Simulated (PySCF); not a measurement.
Members of one series of related molecules.

All values: PBE0/pcSseg-1 (PySCF) at GFN2-xTB geometries, gas phase, one conformer each.

Question: Rank by HOMO energy, highest first.
A. `[SiH2](C=O)[C@H]([SiH2]P)OC(=O)C`
B. `C([C@@H]([SiH2]P)[SiH2]C=O)(OC)=O`
C. `P[SiH2][C@@H]([SiH2]C=O)C`
D. `C=C[C@@H]([SiH2]P)[SiH2]C=O`

Answer: A (-6.47 eV), B (-6.66 eV), D (-6.79 eV), C (-6.95 eV).

Question: Rank by the highest Hirshfeld charge on any atom, lowest value first.
A. `CC(C)[C@H]([SiH2]P)[SiH2]C=O`
B. `C[C@@H]([SiH2]P)[SiH2]C=O`
C. `CC(=O)O[C@@H]([SiH2]P)[SiH2]C=O`

Answer: C (+0.278 e), A (+0.317 e), B (+0.331 e).

Question: Rank by HOMO–LUMO gap, highest first.
A. `O=C[SiH2][C@@H](C=O)[SiH2]P`
B. `CC(=O)O[C@@H]([SiH2]P)[SiH2]C=O`
C. `O=C[SiH2][C@@H](C[SiH3])[SiH2]P`

Answer: A (5.58 eV), C (5.45 eV), B (5.17 eV).

All values together:

```json
{"SMILES": "O=C[SiH2][C@@H](C[SiH3])[SiH2]P", "formula": "C3H13OPSi3", "μ (D)": "2.19", "HOMO (eV)": "-7.04", "LUMO (eV)": "-1.59", "lowest IAO charge (e)": "-0.624 (C)", "highest IAO charge (e)": "+0.680 (Si)", "lowest Hirshfeld charge (e)": "-0.189 (O/C)", "highest Hirshfeld charge (e)": "+0.326 (Si)"}
{"SMILES": "CC(=O)O[C@@H]([SiH2]P)[SiH2]C=O", "formula": "C4H11O3PSi2", "μ (D)": "2.73", "HOMO (eV)": "-6.47", "LUMO (eV)": "-1.30", "lowest IAO charge (e)": "-0.482 (C)", "highest IAO charge (e)": "+0.735 (Si)", "lowest Hirshfeld charge (e)": "-0.181 (O)", "highest Hirshfeld charge (e)": "+0.278 (Si)"}
{"SMILES": "COC(=O)[C@@H]([SiH2]P)[SiH2]C=O", "formula": "C4H11O3PSi2", "μ (D)": "1.90", "HOMO (eV)": "-6.66", "LUMO (eV)": "-1.03", "lowest IAO charge (e)": "-0.696 (C)", "highest IAO charge (e)": "+0.717 (Si)", "lowest Hirshfeld charge (e)": "-0.221 (O)", "highest Hirshfeld charge (e)": "+0.323 (Si)"}
{"SMILES": "CC(C)[C@H]([SiH2]P)[SiH2]C=O", "formula": "C5H15OPSi2", "μ (D)": "2.23", "HOMO (eV)": "-7.06", "LUMO (eV)": "-1.68", "lowest IAO charge (e)": "-0.636 (C)", "highest IAO charge (e)": "+0.667 (Si)", "lowest Hirshfeld charge (e)": "-0.190 (C)", "highest Hirshfeld charge (e)": "+0.317 (Si)"}
{"SMILES": "C=C[C@@H]([SiH2]P)[SiH2]C=O", "formula": "C4H11OPSi2", "μ (D)": "3.33", "HOMO (eV)": "-6.79", "LUMO (eV)": "-1.44", "lowest IAO charge (e)": "-0.635 (C)", "highest IAO charge (e)": "+0.702 (Si)", "lowest Hirshfeld charge (e)": "-0.210 (O)", "highest Hirshfeld charge (e)": "+0.332 (Si)"}
{"SMILES": "C[C@@H]([SiH2]P)[SiH2]C=O", "formula": "C3H11OPSi2", "μ (D)": "1.87", "HOMO (eV)": "-6.95", "LUMO (eV)": "-1.46", "lowest IAO charge (e)": "-0.632 (C)", "highest IAO charge (e)": "+0.694 (Si)", "lowest Hirshfeld charge (e)": "-0.195 (O)", "highest Hirshfeld charge (e)": "+0.331 (Si)"}
{"SMILES": "O=C[SiH2][C@@H](C=O)[SiH2]P", "formula": "C3H9O2PSi2", "μ (D)": "2.03", "HOMO (eV)": "-6.86", "LUMO (eV)": "-1.28", "lowest IAO charge (e)": "-0.684 (C)", "highest IAO charge (e)": "+0.708 (Si)", "lowest Hirshfeld charge (e)": "-0.201 (O/C)", "highest Hirshfeld charge (e)": "+0.323 (Si)"}
```

Conformers: `[O:1]=[CH:2][SiH2:3][C@@H:4]([CH2:5][SiH3:6])[SiH2:7][PH2:8]` with O1–C2–Si3–C4 -13°, C2–Si3–C4–C5 -60°, Si3–C4–C5–Si6 -71°, Si3–C4–Si7–P8 170°, C4–Si7–P8–H -175° and -82°; `[CH3:1][C:2](=[O:3])[O:4][C@@H:5]([SiH2:6][PH2:7])[SiH2:8][CH:9]=[O:10]` with C1–C2–O4–C5 176°, C2–O4–C5–Si6 -125°, O4–C5–Si6–P7 -2°, C5–Si6–P7–H -75° and -168°, O4–C5–Si8–C9 -173°; `[CH3:1][O:2][C:3](=[O:4])[C@@H:5]([SiH2:6][PH2:7])[SiH2:8][CH:9]=[O:10]` with C1–O2–C3–O4 0°, O2–C3–C5–Si6 59°, C3–C5–Si6–P7 -51°, C5–Si6–P7–H -169° and 99°, C3–C5–Si8–C9 -51°; `[CH3:1][CH:2]([CH3:3])[C@H:4]([SiH2:5][PH2:6])[SiH2:7][CH:8]=[O:9]` with C1–C2–C4–Si5 -168°, C2–C4–Si5–P6 -96°, C4–Si5–P6–H 133° and -134°, C2–C4–Si7–C8 165°, C4–Si7–C8–O9 -15°; `[CH2:1]=[CH:2][C@@H:3]([SiH2:4][PH2:5])[SiH2:6][CH:7]=[O:8]` with C1–C2–C3–Si4 113°, C2–C3–Si4–P5 63°, C3–Si4–P5–H -162° and -70°, C2–C3–Si6–C7 -48°, C3–Si6–C7–O8 127°; `[CH3:1][C@@H:2]([SiH2:3][PH2:4])[SiH2:5][CH:6]=[O:7]` with C1–C2–Si3–P4 -60°, C2–Si3–P4–H -84° and -176°, C1–C2–Si5–C6 171°, C2–Si5–C6–O7 9°; `[O:1]=[CH:2][SiH2:3][C@@H:4]([CH:5]=[O:6])[SiH2:7][PH2:8]` with O1–C2–Si3–C4 -51°, C2–Si3–C4–C5 -59°, Si3–C4–C5–O6 17°, Si3–C4–Si7–P8 171°, C4–Si7–P8–H 94° and -173°.

Time and hardware: 7 timed runs behind this (PBE0/pcSseg-1 NMR shielding; inputs of 17 to 24 atoms) took 48 s to 3.3 min of wall time each (median 2.7 min), on one thread of various Arm Neoverse and Intel Xeon processors. The hosts were shared with other jobs.
